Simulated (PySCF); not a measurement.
**From a computed spectrum to the compound**

A species of 7 atoms with charge 3 has these harmonic modes (PBE0, small Gaussian bases with core potentials, PySCF 2.14.0):

```tsv
cm⁻¹	km/mol	symmetry
161	27.8	e
161	27.8	e
355	51.6	a1
456	6.2	e
456	6.2	e
935	51.2	e
935	51.2	e
1059	61.9	a1
1275	39.3	e
1275	39.3	e
1296	114.9	a1
2186	1944.2	a1
2923	539.1	a1
3020	174.8	e
3020	174.8	e
```

(1) Which species is it, and in which structure?

## Answers

(1) [Gd(MeCN)]3+ (singlet in the valence; each metal's 4f electrons, 7 of them, lie in its core potential, out of spins and levels):
```xyz
7

Gd    0.0000    0.0000   -0.7166
N     0.0000    0.0000    1.4348
C     0.0000    0.0000    2.6235
C    -0.0001    0.0000    4.0227
H    -1.0496    0.0000    4.4043
H     0.5247   -0.9090    4.4043
H     0.5247    0.9090    4.4043
```
Ideal gas at 298.15 K and 1 bar: S = 321.5 J/(mol K), Cp = 74.0 J/(mol K), H − H(0 K) = 15.9 kJ/mol (rigid rotor, harmonic modes, spin degeneracy alone, that of the 4f electrons in the core included). An lcecp potential fixes the number of 4f electrons, so in runs with it no electron can move into or out of that shell.
 Other answers can fit too; this one was computed.

Time and hardware: the PySCF run behind this (7 atoms in its input) took 42 s of wall time on 2 threads of AMD EPYC 7R43 (Zen 3). The host was shared, so the time is rough.
